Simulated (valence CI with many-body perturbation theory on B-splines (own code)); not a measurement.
# Pa⁸⁺: calculated level list

Level of theory: valence CI with perturbative core correlation (CI+MBPT): five valence electrons over a frozen Dirac-Fock core [Xe] 4f14 5d10, radial functions for each j: 7 s, 7 p, 7 d, 7 f, 4 g, 2 h, with the one-electron correlation potential Σ1, the two-electron term Σ2, the three-electron term Σ3, Breit, model QED; selected CI, second order for the rest, scaled by the run's own slope (own B-spline code, finite nucleus).

No measured spectrum was set against this ion. As an estimate, levels hold to about 250 cm⁻¹ or 0.2 % of their energy and the worst to 1 %, as in measured heavy ions of charge 2 to 7; those with d or f electrons hold less well. Core correlation moves these levels by up to 23000 cm⁻¹, and in measured spectra 5 to 20 % of such shifts remained as error; rates that hang on mixing are uncertain with them. Among the levels kept, up to 890 cm⁻¹ of a level comes from second order outside the variational space, and about a tenth of that is noise between levels of different J, which matters for small intervals.

Levels 1 to 45 of 56, with energies above the lowest level, (6s^2 6p1/2^2 6p3/2) J=3/2. "Leading %" is the weight of the configuration and term that name the level; weights of strongly mixed levels are sums over their largest components and can fall short. In the jj column 3d3/2^4 stands for four electrons in 3d with j = 3/2.

| No. | Configuration | Term | J | E (cm⁻¹) | Leading % | Second component | g | Leading jj |
| --- | --- | --- | --- | --- | --- | --- | --- | --- |
| 1 | 6s²6p³ | ²P° | 3/2 | 0.0 | 42 | 31 % 6s²6p³ ⁴S° | 1.404 | 6s^2 6p1/2^2 6p3/2 (97 %) |
| 2 | 6s²6p³ | ⁴S° | 3/2 | 79108 | 51 | 45 % 6s²6p³ ²D° | 1.433 | 6s^2 6p1/2 6p3/2^2 (96 %) |
| 3 | 6s²6p³ | ²D° | 5/2 | 83539 | 51 | 13 % 5f6s²6p² ⁴G° | 1.057 | 6s^2 6p1/2 6p3/2^2 (51 %) |
| 4 | 6s²6p³ | ²D° | 5/2 | 94113 | 44 | 23 % 5f6s²6p² ⁴G° | 0.978 | 5f5/2 6s^2 6p1/2^2 (52 %) |
| 5 | 5f6s²6p² | ²F° | 7/2 | 99702 | 28 | 19 % 5f6s²6p² ⁴D° | 1.148 | 5f7/2 6s^2 6p1/2^2 (96 %) |
| 6 | 6s²6p³ | ²P° | 1/2 | 102100 | 96 |  | 0.664 | 6s^2 6p1/2 6p3/2^2 (96 %) |
| 7 | 5f6s²6p² | ²G° | 7/2 | 165330 | 51 | 44 % 5f6s²6p² ⁴G° | 0.940 | 5f5/2 6s^2 6p1/2 6p3/2 (95 %) |
| 8 | 5f6s²6p² | ⁴G° | 5/2 | 166890 | 43 | 30 % 5f6s²6p² ²D° | 0.921 | 5f5/2 6s^2 6p1/2 6p3/2 (95 %) |
| 9 | 5f6s²6p² | ⁴F° | 3/2 | 170780 | 52 | 21 % 5f6s²6p² ⁴D° | 0.720 | 5f5/2 6s^2 6p1/2 6p3/2 (90 %) |
| 10 | 5f6s²6p² | ⁴G° | 9/2 | 173800 | 60 | 22 % 5f6s²6p² ²H° | 1.104 | 5f5/2 6s^2 6p1/2 6p3/2 (55 %) |
| 11 | 5f6s²6p² | ⁴D° | 7/2 | 174200 | 49 | 23 % 5f6s²6p² ²G° | 1.201 | 5f7/2 6s^2 6p1/2 6p3/2 (69 %) |
| 12 | 5f6s²6p² | ⁴F° | 9/2 | 176790 | 48 | 36 % 5f6s²6p² ²G° | 1.212 | 5f7/2 6s^2 6p1/2 6p3/2 (80 %) |
| 13 | 5f6s²6p² | ²D° | 3/2 | 177250 | 25 | 23 % 6s²6p³ ²P° | 0.996 | 5f5/2 6s^2 6p1/2 6p3/2 (57 %) |
| 14 | 5f6s²6p² | ²D° | 5/2 | 178350 | 35 | 23 % 5f6s²6p² ⁴F° | 1.124 | 5f7/2 6s^2 6p1/2 6p3/2 (84 %) |
| 15 | 5f6s²6p² | ²F° | 5/2 | 180600 | 41 | 31 % 5f6s²6p² ⁴D° | 1.096 | 5f5/2 6s^2 6p1/2 6p3/2 (84 %) |
| 16 | 5f6s²6p² | ²F° | 7/2 | 183400 | 47 | 33 % 5f6s²6p² ⁴F° | 1.129 | 5f7/2 6s^2 6p1/2 6p3/2 (78 %) |
| 17 | 5f6s²6p² | ²H° | 11/2 | 184640 | 53 | 45 % 5f6s²6p² ⁴G° | 1.173 | 5f7/2 6s^2 6p1/2 6p3/2 (96 %) |
| 18 | 5f6s²6p² | ⁴D° | 1/2 | 187190 | 50 | 46 % 5f6s²6p² ²P° | 0.322 | 5f5/2 6s^2 6p1/2 6p3/2 (92 %) |
| 19 | 5f6s²6p² | ²F° | 7/2 | 188030 | 50 | 36 % 5f6s²6p² ²G° | 1.061 | 5f5/2 6s^2 6p1/2 6p3/2 (52 %) |
| 20 | 5f6s²6p² | ²G° | 9/2 | 189170 | 57 | 31 % 5f6s²6p² ²H° | 1.056 | 5f7/2 6s^2 6p1/2 6p3/2 (73 %) |
| 21 | 5f6s²6p² | ⁴D° | 3/2 | 190580 | 30 | 21 % 6s²6p³ ²P° | 1.215 | 6s^2 6p3/2^3 (36 %) |
| 22 | 5f6s²6p² | ²F° | 5/2 | 195620 | 53 | 27 % 5f6s²6p² ²D° | 0.972 | 5f7/2 6s^2 6p1/2 6p3/2 (95 %) |
| 23 | 5f6s²6p² | ²D° | 3/2 | 196340 | 55 | 23 % 5f6s²6p² ²P° | 0.954 | 5f7/2 6s^2 6p1/2 6p3/2 (67 %) |
| 24 | 6s²6p²6d | ⁴F | 3/2 | 219720 | 35 | 24 % 6s²6p²6d ²D | 0.806 | 6s^2 6p1/2^2 6d3/2 (91 %) |
| 25 | 6s6p⁴ | ⁴P | 5/2 | 228680 | 49 | 14 % 6s6p⁴ ²D | 1.434 | 6s 6p1/2^2 6p3/2^2 (62 %) |
| 26 | 6s6p⁴ | ⁴P | 5/2 | 247940 | 22 | 18 % 6s²6p²6d ⁴F | 1.265 | 6s^2 6p1/2^2 6d5/2 (61 %) |
| 27 | 5f²6s²6p | ⁴I° | 9/2 | 260020 | 55 | 27 % 5f²6s²6p ²H° | 0.831 | 5f5/2^2 6s^2 6p1/2 (87 %) |
| 28 | 6s6p⁴ | ²S | 1/2 | 260260 | 47 | 37 % 6s6p⁴ ⁴P | 2.210 | 6s 6p1/2^2 6p3/2^2 (84 %) |
| 29 | 5f6s²6p² | ²F° | 5/2 | 260650 | 32 | 18 % 5f6s²6p² ⁴F° | 0.973 | 5f5/2 6s^2 6p3/2^2 (87 %) |
| 30 | 6s6p⁴ | ²D | 3/2 | 261310 | 30 | 27 % 6s6p⁴ ²P | 1.165 | 6s 6p1/2^2 6p3/2^2 (74 %) |
| 31 | 5f6s²6p² | ⁴F° | 7/2 | 261370 | 27 | 14 % 5f6s²6p² ²F° | 1.120 | 5f5/2 6s^2 6p3/2^2 (64 %) |
| 32 | 5f6s²6p² | ²D° | 3/2 | 261980 | 42 | 20 % 5f6s²6p² ⁴D° | 0.794 | 5f5/2 6s^2 6p3/2^2 (74 %) |
| 33 | 5f6s²6p² | ⁴F° | 9/2 | 264770 | 41 | 33 % 5f6s²6p² ²G° | 1.207 | 5f7/2 6s^2 6p3/2^2 (83 %) |
| 34 | 5f6s²6p² | ⁴G° | 11/2 | 266980 | 47 | 35 % 5f6s²6p² ²H° | 1.175 | 5f7/2 6s^2 6p3/2^2 (81 %) |
| 35 | 5f6s²6p² | ²P° | 1/2 | 269000 | 45 | 45 % 5f6s²6p² ⁴D° | 0.350 | 5f5/2 6s^2 6p3/2^2 (88 %) |
| 36 | 5f6s²6p² | ²G° | 9/2 | 269350 | 38 | 33 % 5f6s²6p² ²H° | 1.014 | 5f5/2 6s^2 6p3/2^2 (82 %) |
| 37 | 5f²6s²6p | ⁴G° | 5/2 | 270350 | 62 | 17 % 5f²6s²6p ²F° | 0.701 | 5f5/2^2 6s^2 6p1/2 (66 %) |
| 38 | 5f²6s²6p | ⁴I° | 11/2 | 271280 | 50 | 20 % 5f²6s²6p ⁴H° | 1.018 | 5f5/2 5f7/2 6s^2 6p1/2 (90 %) |
| 39 | 5f²6s²6p | ²G° | 7/2 | 272350 | 26 | 23 % 5f²6s²6p ⁴H° | 0.943 | 5f5/2 5f7/2 6s^2 6p1/2 (65 %) |
| 40 | 5f²6s²6p | ²G° | 9/2 | 272690 | 30 | 17 % 5f²6s²6p ²H° | 1.052 | 5f5/2 5f7/2 6s^2 6p1/2 (87 %) |
| 41 | 5f²6s²6p | ⁴G° | 7/2 | 274340 | 31 | 8 % 5f²6s²6p ⁴F° | 1.017 | 5f5/2 5f7/2 6s^2 6p1/2 (48 %) |
| 42 | 5f6s²6p² | ²P° | 3/2 | 274510 | 36 | 31 % 5f6s²6p² ²D° | 1.117 | 5f7/2 6s^2 6p3/2^2 (78 %) |
| 43 | 5f²6s²6p | ²D° | 5/2 | 274520 | 18 | 16 % 5f²6s²6p ⁴F° | 1.142 | 5f5/2 5f7/2 6s^2 6p1/2 (47 %) |
| 44 | 5f²6s²6p | ⁴F° | 3/2 | 277930 | 35 | 29 % 5f²6s²6p ²D° | 0.734 | 5f5/2 5f7/2 6s^2 6p1/2 (42 %) |
| 45 | 5f6s²6p² | ²D° | 5/2 | 279060 | 27 | 12 % 5f²6s²6p ²F° | 1.098 | 5f5/2 5f7/2 6s^2 6p1/2 (43 %) |

Where two levels of one J and parity lie close, their mixing, g and order are uncertain.

The ionisation energy to 6s²6p² ³P0 of the next ion comes out as 113.01 eV (NIST: 111 ± 2.2 eV (theoretical)). All 56 levels together are meant to be complete up to 291210 cm⁻¹.

Cost: the calculation behind this took 15 min of wall time on one thread of Intel Xeon at 2.3 GHz. The host was shared with other jobs, which can slow a run.
